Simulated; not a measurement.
Reactions of C$_{3}$H$_{8}$F$_{3}$NZr (`CC(C)[NH][Zr]([F])([F])[F]`).

Calculated with an electronic-structure code (gas phase, PBE0-D4/def2-TZVP geometries, no zero-point term in ΔE). CBS: MP2 limit from def2 TZ/QZ plus the TZ coupled-cluster correction, frozen cores. This one scheme is used for every species. Functionals use def2-TZVPP. Elements past krypton have def2 core potentials. For I, In, Zr outer-core shells are correlated without core-valence functions, which leaves a few kJ/mol of doubt a bond. Each species was taken in one conformer, which may not be the lowest.

```json
{"reaction": "`CC(C)[NH][Zr]([F])([F])[F]` → `[NH2][Zr]([F])([F])[F]` + propene", "r2SCAN-D4 (eV)": "0.93", "HF/CBS(def2) (eV)": "0.47", "PBE-D4 (eV)": "0.91", "ωB97X-V (eV)": "0.99", "CCSD(T)/CBS(def2) (eV)": "0.90"}
{"reaction": "`CC(C)[NH][Zr]([F])([F])[F]` + NH₃ → `[NH2][Zr]([F])([F])[F]` + `CC(C)N`", "r2SCAN-D4 (eV)": "0.11", "HF/CBS(def2) (eV)": "-0.06", "PBE-D4 (eV)": "0.11", "ωB97X-V (eV)": "0.09", "CCSD(T)/CBS(def2) (eV)": "0.15"}
{"reaction": "`CC(C)[NH][Zr]([F])([F])[F]` + tert-butylamine → `CC(C)(C)[NH][Zr]([F])([F])[F]` + `CC(C)N`", "r2SCAN-D4 (eV)": "-0.02", "HF/CBS(def2) (eV)": "-0.01", "PBE-D4 (eV)": "-0.02", "ωB97X-V (eV)": "-0.02", "CCSD(T)/CBS(def2) (eV)": "-0.03"}
{"reaction": "`CC(C)[NH][Zr]([F])([F])[F]` + H₂O → `[OH][Zr]([F])([F])[F]` + `CC(C)N`", "r2SCAN-D4 (eV)": "-0.64", "HF/CBS(def2) (eV)": "-0.88", "PBE-D4 (eV)": "-0.60", "ωB97X-V (eV)": "-0.69", "CCSD(T)/CBS(def2) (eV)": "-0.57"}
{"reaction": "`CC(C)[NH][Zr]([F])([F])[F]` + H–F → `[F][Zr]([F])([F])[F]` + `CC(C)N`", "r2SCAN-D4 (eV)": "-1.15", "HF/CBS(def2) (eV)": "-1.35", "PBE-D4 (eV)": "-1.10", "ωB97X-V (eV)": "-1.17", "CCSD(T)/CBS(def2) (eV)": "-0.99"}
{"reaction": "`CC(C)[NH][Zr]([F])([F])[F]` + HI → `[F][Zr]([F])([F])[I]` + `CC(C)N`", "r2SCAN-D4 (eV)": "-0.80", "HF/CBS(def2) (eV)": "-1.00", "PBE-D4 (eV)": "-0.75", "ωB97X-V (eV)": "-0.74", "CCSD(T)/CBS(def2) (eV)": "-0.74"}
{"reaction": "`CC(C)[NH][Zr]([F])([F])[F]` + HCl → `[F][Zr]([F])([F])[Cl]` + `CC(C)N`", "r2SCAN-D4 (eV)": "-0.93", "HF/CBS(def2) (eV)": "-1.15", "PBE-D4 (eV)": "-0.88", "ωB97X-V (eV)": "-0.91", "CCSD(T)/CBS(def2) (eV)": "-0.84"}
{"reaction": "`CC(C)[NH][Zr]([F])([F])[F]` + `C[O][In]([OH])[OH]` → `C[O][In]([OH])[O]C(C)C` + `[NH2][Zr]([F])([F])[F]`", "r2SCAN-D4 (eV)": "0.09", "HF/CBS(def2) (eV)": "0.07", "PBE-D4 (eV)": "0.11", "ωB97X-V (eV)": "0.11", "CCSD(T)/CBS(def2) (eV)": "0.15"}
{"reaction": "`CC(C)[NH][Zr]([F])([F])[F]` + `[OH][AlH2]` → `CC(C)[O][AlH2]` + `[NH2][Zr]([F])([F])[F]`", "r2SCAN-D4 (eV)": "0.18", "HF/CBS(def2) (eV)": "0.02", "PBE-D4 (eV)": "0.20", "ωB97X-V (eV)": "0.17", "CCSD(T)/CBS(def2) (eV)": "0.27"}
{"reaction": "`CC(C)[NH][Zr]([F])([F])[F]` + `CC(C)N` → `CC(C)[NH][Zr]([F])([F])[NH]C(C)C` + H–F", "r2SCAN-D4 (eV)": "1.23", "HF/CBS(def2) (eV)": "1.47", "PBE-D4 (eV)": "1.16", "ωB97X-V (eV)": "1.25", "CCSD(T)/CBS(def2) (eV)": "1.06"}
```

Largest T1 diagnostic: 0.018, for `[F][Zr]([F])([F])[F]`.

Wall-clock times of runs on species here (2 to 27 atoms): PBE-D4/def2-TZVPP single point (20 runs), 0.2 to 19 s each on 2 to 10 threads, plus one NVIDIA H100 GPU for 4 of the runs; PBE0-D4/def2-TZVPP single point (20 runs), 0.15 to 23 s each on 2 to 10 threads, plus one NVIDIA H100 GPU for 4 of the runs; r2SCAN-D4/def2-TZVPP single point (20 runs), 0.45 to 20 s each on 2 to 10 threads, plus one NVIDIA H100 GPU for 4 of the runs; PBE0-D4/def2-TZVP relaxation (20 runs), 0.65 to 75 s each on 2 to 10 threads, plus one NVIDIA H100 GPU for 5 of the runs; PBE0-D4/def2-TZVP vibrational analysis (15 runs), 0.8 s to 5.1 min each on 2 to 4 threads; CCSD(T)/def2-TZVPP single point (20 runs), 0.25 s to 10 min each on 2 to 10 threads, plus one NVIDIA H100 GPU for 5 of the runs. They ran on various AMD EPYC and Arm Neoverse processors (where recorded). Some hosts and some GPUs were shared, and the program was a development build.
